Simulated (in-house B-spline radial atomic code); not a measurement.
# Solving the quasi-particle equation for 7s of Rf2+

Configuration [Rn] 5f14 7s2, start Hartree-Fock; correlation leaves out the 3 deepest shells. Computed with an all-electron radial atomic-structure program (B-spline basis): all electrons, scalar-relativistic (spin-free one-electron X2C), finite nucleus, each spin shell either full or empty, empty states to l = 9 with an (l + 1/2)⁻⁴ tail; G0W0 by contour deformation at full frequency.

At the mean-field level ε = -22.251 eV the matrix elements are Σx = -11.817 eV, v_xc = -11.817 eV and Σc(ε) = -1.599 eV, and the slope of the correlation self-energy is dΣc/dω = -0.0393. The quasi-particle energy solves E = ε + Σx − v_xc + Σc(E).

Q: What does the linearised equation give?

A: Z = 1/(1 − dΣc/dω) = 1/1.0393 = 0.9622. The first-order shift is Σx − v_xc + Σc(ε) = -11.817 − (-11.817) + (-1.599) = -1.599 eV, so E ≈ ε + Z × shift = -22.251 + 0.9622 × (-1.599) = -23.790 eV.

Q: How does that compare with the full solution and with static screening?

A: Solving the equation at full frequency dependence gives E = -23.791 eV, where Σc = -1.540 eV and the weight is 0.963; the linearised value is off by 1 meV. Leaving Z out would give -23.850 eV. Static COHSEX puts -2.859 eV in place of Σc and gives -25.110 eV, 1.32 eV deeper.

Run time: the calculation behind this took 16 s of wall time on one thread of Arm Neoverse V1. The host was shared with other jobs, which can slow a run.
